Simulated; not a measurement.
Species: Bi I. Configuration: [Hg] 6p3 (the NIST ground configuration). Calculated with a radial shooting solver on a logarithmic mesh with Libxc functionals: scalar-relativistic Kohn-Sham, LDA (Slater exchange, Perdew-Wang correlation), spin-polarised, spherical densities, finite nucleus; open shells are filled with parallel spins first (spin-orbit coupling, left out, can overturn this in heavy ions); Fermi nuclear charge, rms radius 5.5211 fm.

Unscreened Slater integrals over Kohn-Sham orbitals (hartree). They are taken over the spin-up orbitals. Empty in this configuration: 7s.

\begin{tabular}{lr}
integral & value \\ \hline
F0(6p,6p) & 0.30076 \\
F2(6p,6p) & 0.15965 \\
F0(6p,6s) & 0.34241 \\
G1(6p,6s) & 0.20090 \\
F0(6p,5d) & 0.37826 \\
F2(6p,5d) & 0.10921 \\
G1(6p,5d) & 0.041286 \\
G3(6p,5d) & 0.034386 \\
F0(6p,5p) & 0.38716 \\
F2(6p,5p) & 0.080592 \\
G0(6p,5p) & 0.012818 \\
G2(6p,5p) & 0.017199 \\
F0(6p,7s) & 0.16281 \\
G1(6p,7s) & 0.020608 \\
F0(6s,6s) & 0.41424 \\
F0(6s,5d) & 0.49421 \\
G2(6s,5d) & 0.10099 \\
F0(6s,5p) & 0.51428 \\
G1(6s,5p) & 0.037834 \\
F0(6s,7s) & 0.16790 \\
G0(6s,7s) & 0.0064589 \\
F0(5d,5d) & 0.72838 \\
F2(5d,5d) & 0.37965 \\
F4(5d,5d) & 0.25342 \\
F0(5d,5p) & 0.81542 \\
F2(5d,5p) & 0.41133 \\
G1(5d,5p) & 0.50190 \\
G3(5d,5p) & 0.31239 \\
F0(5d,7s) & 0.17354 \\
G2(5d,7s) & 0.0058063 \\
F0(5p,5p) & 0.94819 \\
F2(5p,5p) & 0.51092 \\
F0(5p,7s) & 0.17513 \\
G1(5p,7s) & 0.0028112 \\
F0(7s,7s) & 0.12978 \\
\end{tabular}

Derived for the open shells (J is the average intra-shell exchange parameter used in DFT+U). 6p: J = F2/5 = 0.03193 hartree.

Cost: the run behind this took 0.4 s (wall time) on one thread of Arm Neoverse N1. The host was shared with other jobs, which can slow a run.
